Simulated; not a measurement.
Values are calculated unless marked as measured or tabulated.
Problem. A nucleus of charge 98.8 with 99 electrons, configuration [Rn] 5f11 7s2. Code: a radial shooting solver on a logarithmic mesh with Libxc functionals. Model: Dirac Kohn-Sham, PBEsol, spin-unpolarised, spherical densities, finite nucleus; open shells are shared between the two j in proportion to 2j + 1; Fermi nuclear charge, rms radius 5.85 fm (estimated from 0.836 A^(1/3) + 0.57 fm). Some entries of the table are withheld. Estimate them.

orbital     occ.  eigenvalue (hartree)  r(max) (bohr)  <1/r> (bohr^-1)
1s1/2          2             -5065.533       0.007099            139.9
2s1/2          2             -972.6127        0.04341            36.01
2p1/2          2             -941.6834        0.03026            36.06
2p3/2          4             -739.9878        0.04012            24.76
3s1/2          2             -250.8946         0.1231            12.98
3p1/2          2             -236.4300         0.1133              (1)
3p3/2          4             -189.0968         0.1327              (2)
3d3/2          4             -166.2040         0.1014            9.818
3d5/2          6             -157.0207         0.1064            9.260
4s1/2          2             -66.37944         0.2729            5.573
4p1/2          2             -59.65084         0.2680            5.470
4p3/2          4             -46.86963         0.3048            4.440
4d3/2          4             -36.19787         0.2915            4.268
4d5/2          6             -33.91294         0.3017            4.071
4f5/2          6                   (3)         0.2523            3.830
4f7/2          8                   (4)         0.2567            3.756
5s1/2          2             -15.08308         0.5564            2.526
5p1/2          2             -12.31748         0.5680            2.416
5p3/2          4              -9.03721         0.6418            2.021
5d3/2          4              -4.97962         0.6810            1.802
5d5/2          6              -4.49324         0.7043            1.723
6s1/2          2              -2.03032          1.171            1.046
6p1/2          2              -1.21676          1.271           0.9234
6p3/2          4              -0.72218          1.493           0.7452
5f5/2    4.71429              -0.11914         0.8455            1.175
7s1/2          2              -0.10540          3.331           0.3096
5f7/2    6.28571              -0.05571         0.8639            1.130

Solution. 
(1) 3p1/2 <1/r> (bohr^-1): 12.91
(2) 3p3/2 <1/r> (bohr^-1): 9.912
(3) 4f5/2 eigenvalue (hartree): -19.84635
(4) 4f7/2 eigenvalue (hartree): -19.21660

The run behind this took 0.31 s on one thread (processor not recorded).
